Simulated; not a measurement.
Reactions of C2H5NSSi (`C[SiH2]SC#N`).

Program: an electronic-structure code. Geometries: PBE0-D4/def2-TZVP. ΔE: electronic, gas phase. CCSD(T)/CBS is the MP2 limit (def2-TZVPP, def2-QZVPP) plus CCSD(T) − MP2 in def2-TZVPP, frozen cores. This one scheme is used for every species, atoms too. No spin–orbit coupling; open shells (•) take unrestricted orbitals. Spin–orbit coupling would lower the free atoms: a little for C, S, Si. One conformer a species, not always the lowest. Close contacts that the SMILES don't draw, and that count in the energies: S···B 2.08 Å in `B[SiH2]SC#N`.

(1) Order these by ΔE at CCSD(T)/CBS, lowest first. (An estimate is asked.)
A. `C[SiH2]SC#N` + BH₃ → `B[SiH2]SC#N` + CH₄
B. `C[SiH2]SC#N` → 2 C• + 5 H• + N• + S• + Si•
C. `C[SiH2]SC#N` → `N[SiH2]C1=CS1`
D. `C[SiH2]SC#N` → `C1=N[SiH2]CS1`
E. `C[SiH2]SC#N` → `CSC#N` + `[SiH2]`
F. `C[SiH2]SC#N` → `C[SiH](S)C#N`

Largest T1 diagnostic: 0.015, for `C1=N[SiH2]CS1`.

Answers

(1) F (-75.7 kJ/mol), D (+3.0 kJ/mol), A (+12.2 kJ/mol), C (+170.5 kJ/mol), E (+346.0 kJ/mol), B (+3777.2 kJ/mol).

Wall-clock times of runs on species here (3 to 10 atoms): PBE0-D4/def2-TZVPP single point (9 runs), 0.25 to 5 s each; CCSD(T)/def2-TZVPP single point (9 runs), 0.35 s to 2.5 min each. They ran on 2 to 4 threads of Arm Neoverse V1 or Arm Neoverse V2 (where recorded). Some hosts were shared, and the program was a development build.
